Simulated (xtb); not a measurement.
Someone meant to run GFN2-xTB run with xtb on C3H7O, charge +1, singlet, at a GFN2-xTB geometry.

Here is a job for xtb.
```
$ xtb mol.xyz --gfn 2 --chrg 1 --uhf 0 --json

# file mol.xyz
11

C     2.39908750   -0.97478680    0.80025440
C     0.01728217    0.10587998   -0.07807570
C    -2.39543052   -1.02762534    0.63661672
O     0.16262359    2.05970117   -1.46071264
H     2.23045023   -1.80255973    2.67577770
H     2.91420501   -2.52973384   -0.46818755
H     3.92964010    0.39797948    0.71196666
H    -3.94820056   -0.48812996   -0.60376844
H    -2.87459994   -0.38222838    2.54697918
H    -2.26528075   -3.07810436    0.77292873
H    -1.41283800    2.78436051   -2.10276756
```

The log (banner, timings and long lists left out):

```
   ID    Z sym.   atoms
    1    6 C      1-3
    2    8 O      4
    3    1 H      5-11

           -------------------------------------------------
          |                Calculation Setup                |
           -------------------------------------------------

molecular fragmentation (1/2 indicates fragments):
12222222222
# atoms in fragment 1/2:     1    10
 fragment masses (1/2) :       12.01       47.08
CMA distance (Bohr)    :   6.497
constraining FC (au)   :  0.0500

           -------------------------------------------------
          |                 G F N 2 - x T B                 |
           -------------------------------------------------

          ...................................................
          :                      SETUP                      :
          :.................................................:
          :  # basis functions                  23          :
          :  # atomic orbitals                  23          :
          :  # shells                           15          :
          :  # electrons                        24          :
          :  max. iterations                   250          :
          :  Hamiltonian                  GFN2-xTB          :
          :  restarted?                      false          :
          :  GBSA solvation                  false          :
          :  PC potential                    false          :
          :  electronic temp.          300.0000000     K    :
          :  accuracy                    1.0000000          :
          :  -> integral cutoff          0.2500000E+02      :
          :  -> integral neglect         0.1000000E-07      :
          :  -> SCF convergence          0.1000000E-05 Eh   :
          :  -> wf. convergence          0.1000000E-03 e    :
          :  Broyden damping             0.4000000          :
          :  net charge                          1          :
          :  unpaired electrons                  0          :
          ...................................................

 iter      E             dE          RMSdq      gap      omega  full diag
   1    -10.6007607 -0.106008E+02  0.125E+01    0.18       0.0  T
   2     -3.0498550  0.755091E+01  0.226E+01    0.25       1.0  T
   3     -8.2228821 -0.517303E+01  0.128E+01    0.20       1.0  T
   4     -9.3653237 -0.114244E+01  0.103E+01    0.04       1.0  T
   5    -10.1365775 -0.771254E+00  0.103E+01    0.82       1.0  T
[...]
         :: total energy             -12.093341628812 Eh    ::
[...]
     7   1 H        0.000     0.225     2.445     2.859
     8   1 H        0.000     0.197     2.777     3.047
     9   1 H        0.000     0.189     2.880     3.103
    10   1 H        0.000     0.191     2.860     3.092
    11   1 H        0.000     0.346     1.465     2.213

 Mol. C6AA /au·bohr⁶  :       1390.822034
 Mol. C8AA /au·bohr⁸  :      30819.283937
 Mol. α(0) /au        :         64.690972

Wiberg/Mayer (AO) data.
largest (>0.10) Wiberg bond orders for each atom

 ---------------------------------------------------------------------------
     #   Z sym  total        # sym  WBO       # sym  WBO       # sym  WBO
 ---------------------------------------------------------------------------
     1   6 C    2.720 --     6 H    0.720     5 H    0.715     7 H    0.703
                             2 C    0.421     3 C    0.115
     2   6 C    2.479 --     4 O    1.322     3 C    0.430     1 C    0.421
     3   6 C    2.743 --     9 H    0.716    10 H    0.715     8 H    0.711
                             2 C    0.430     1 C    0.115
     4   8 O    2.271 --     2 C    1.322    11 H    0.871
     5   1 H    0.952 --     1 C    0.715
     6   1 H    0.934 --     1 C    0.720
     7   1 H    0.924 --     1 C    0.703
     8   1 H    0.936 --     3 C    0.711
     9   1 H    0.933 --     3 C    0.716
    10   1 H    0.951 --     3 C    0.715
    11   1 H    0.878 --     4 O    0.871
 ---------------------------------------------------------------------------

Topologies differ in total number of bonds
Writing topology from bond orders to xtbtopo.mol

molecular dipole:
                 x           y           z       tot (Debye)
 q only:       -0.724      -1.730       1.190
   full:       -0.780      -1.686       1.153       5.557
molecular quadrupole (traceless):
                xx          xy          yy          xz          yz          zz
 q only:       23.826      -7.776      -8.510       7.159     -11.847     -15.316
  q+dip:       23.742      -8.531      -8.206       7.782     -12.848     -15.535
   full:       24.145      -8.339      -8.544       7.535     -12.392     -15.601

           -------------------------------------------------
          | TOTAL ENERGY              -12.093341628812 Eh   |
          | GRADIENT NORM               0.178060634420 Eh/α |
          | HOMO-LUMO GAP               0.469792813071 eV   |
           -------------------------------------------------

normal termination of xtb
```

Problem. Find the mistake and give the fix.

Solution. Coordinates in bohr were typed where the program reads ångström. The run ends without an error, but with the wrong result: -12.09334 Eh against -13.59763 Eh for the correct input (944.0 kcal/mol). Signs: gap 0.47 eV in place of 4.27 eV; gradient norm 0.178 Eh/bohr in place of 0.000 Eh/bohr. Mend: convert the coordinates to ångström or declare the unit.
```diff
-C     2.39908750   -0.97478680    0.80025440
-C     0.01728217    0.10587998   -0.07807570
-C    -2.39543052   -1.02762534    0.63661672
-O     0.16262359    2.05970117   -1.46071264
-H     2.23045023   -1.80255973    2.67577770
-H     2.91420501   -2.52973384   -0.46818755
-H     3.92964010    0.39797948    0.71196666
-H    -3.94820056   -0.48812996   -0.60376844
-H    -2.87459994   -0.38222838    2.54697918
-H    -2.26528075   -3.07810436    0.77292873
-H    -1.41283800    2.78436051   -2.10276756
+C      1.26954243    -0.51583496     0.42347639
+C      0.00914533     0.05602927    -0.04131588
+C     -1.26760724    -0.54379591     0.33688306
+O      0.08605670     1.08994692    -0.77297584
+H      1.18030343    -0.95387353     1.41596058
+H      1.54213088    -1.33867750    -0.24775418
+H      2.07947599     0.21060167     0.37675653
+H     -2.08929776    -0.25830725    -0.31950050
+H     -1.52117278    -0.20226655     1.34780334
+H     -1.19873495    -1.62886268     0.40901627
+H     -0.74764167     1.47342013    -1.11273667
```
